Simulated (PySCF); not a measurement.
CAuClO, charge -1, doublet, geometry from GFN2-xTB (such geometries of metal compounds can be far from the true shape) (the multiplicity is a formal guess) (core potentials on Au). Base run: DF-HF/def2-TZVP (PySCF).

Input for PySCF:
```python
from pyscf import gto, scf

mol = gto.Mole()
mol.atom = '''
    Au    0.001880   -0.017100    0.017468
    Cl   -0.206774    1.681418   -1.518866
    O     0.289952   -2.337265    2.088442
    C     0.174507   -1.422516    1.288871
'''
mol.basis = 'def2-tzvp'
mol.ecp = {'Au': 'def2-tzvp'}
mol.charge = -1
mol.spin = 1
mol.verbose = 5
mol.build()

mf = scf.UHF(mol)
mf = mf.density_fit(auxbasis='def2-universal-jkfit')
mf.kernel()
```

Each row names what was changed in the base input (with any setting that the change needs).

| change | ΔE vs base (kcal/mol) | <S^2> | SCF cycles |
|---|---|---|---|
| base | 0.000 | 0.766 | 23 |
| charge = 1; multiplicity = 2 | 226.5 | 0.762 | 21 |
| charge = 1; multiplicity = 2; reference = restricted open-shell | 230.3 | 0.750 | 13 |
| charge = 0; multiplicity = 1 | 13.18 | 0.000 | 12 |
| reference = restricted open-shell | 3.34 | 0.750 | 20 |
| charge = 0; multiplicity = 3 | 155.3 | 2.023 | 40 |
| charge = -1; multiplicity = 4 | 150.7 | 3.785 | 27 |
| charge = -1; multiplicity = 6 | 297.9 | 8.803 | 44 |
| charge = -2; multiplicity = 1 | 228.3 | 0.000 | 37 |

Open shells are given as the SCF converged; they aren't shown to be the lowest states, and a large step between rows can be another state.

All states are at the same geometry, so the differences are vertical. Another spin state of an ion may lie lower. Anions depend strongly on diffuse functions, and one that lies above the neutral species isn't bound at this level. A row whose <S^2> is well above S(S+1) is a mixture of spin states.
